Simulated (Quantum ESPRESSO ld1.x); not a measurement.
ld1.x (Quantum ESPRESSO 7.5) input

```
 &input
    zed=97.0,
    iswitch=1,
    rel=1,
    dft='SLA-NOC-B88-NOGC',
    config='[Xe] 4f14 5d10 5f9 6s1.75 6p6 7s1.25 6d0 7p0 6f0',
    verbosity='high',
    prefix='ld1',
    max_out_wfc=37,
    file_charge='ld1.rho',
 /
```

Command: `OMP_NUM_THREADS=1 ld1.x < ld1.in > ld1.out`

Output (excerpt):

```
     Program LD1 v.7.5 starts

     --------------------------- All-electron run ----------------------------

     scalar relativistic calculation

     atomic number is 97.00
     dft =SLA-NOC-B88-NOGC   lsd =0 sic =0 latt =0  beta=0.20 tr2=1.0E-14
     Exchange-correlation= SLA-NOC-B88-NOGC
                           (   1   0   1   0   0   0   0)
     mesh =2149 r(mesh) = 100.41273 a.u. xmin = -8.00 dx = 0.00800
     1 Ry =  13.60569312 eV, c = 137.03599908

     n l     nl                  e(Ry)          e(Ha)          e(eV)
     1 0     1S 1( 2.00)   -9730.467553442   -4865.233776721-132389.7554754
     2 0     2S 1( 2.00)   -1857.488958563    -928.744479282 -25272.4247496
     2 1     2P 1( 6.00)   -1510.261619232    -755.130809616 -20548.1561267
     3 0     3S 1( 2.00)    -477.147995774    -238.573997887  -6491.9292047
     3 1     3P 1( 6.00)    -382.068492516    -191.034246258  -5198.3066611
     4 0     4S 1( 2.00)    -125.578719026     -62.789359513  -1708.5855138
     4 1     4P 1( 6.00)     -94.627653599     -47.313826800  -1287.4748158
     3 2     3D 1(10.00)    -306.831680416    -153.415840208  -4174.6576841
     5 0     5S 1( 2.00)     -28.843987783     -14.421993892   -392.4424462
     5 1     5P 1( 6.00)     -19.035445618      -9.517722809   -258.9904315
     4 2     4D 1(10.00)     -66.001452762     -33.000726381   -897.9955119
     4 3     4F 1(14.00)     -36.500122094     -18.250061047   -496.6094602
     5 2     5D 1(10.00)      -9.409003252      -4.704501626   -128.0160108
     5 3     5F 1( 9.00)      -0.745876795      -0.372938397    -10.1481708
     6 0     6S 1( 1.75)      -4.491260188      -2.245630094    -61.1067079
     6 1     6P 1( 6.00)      -2.220914228      -1.110457114    -30.2170774
     7 0     7S 1( 1.25)      -0.661819711      -0.330909856     -9.0045159
     6 2     6D 1( 0.00)      -0.463700681      -0.231850341     -6.3089692
     7 1     7P 1( 0.00)      -0.358680782      -0.179340391     -4.8801006
     6 3     6F 1( 0.00)      -0.080409177      -0.040204588     -1.0940226

     final scf error:  2.1E-15 reached in  48 iterations

     Etot =  -64145.554174 Ry,  -32072.777087 Ha, -872744.725295 eV

     Ekin =   77497.954220 Ry,   38748.977110 Ha, 1054413.382780 eV
     Encl = -164238.871124 Ry,  -82119.435562 Ha,-2234583.679376 eV
     Eh   =   23627.221565 Ry,   11813.610782 Ha,  321464.725958 eV
     Exc  =   -1031.858835 Ry,    -515.929418 Ha,  -14039.154657 eV
```

Run on one thread of a shared host, so times are rough (Intel(R) Xeon(R) Processor @ 2.60GHz): 0.57 s of CPU time, 1.4 s wall, 48 iterations on 2149 mesh points.
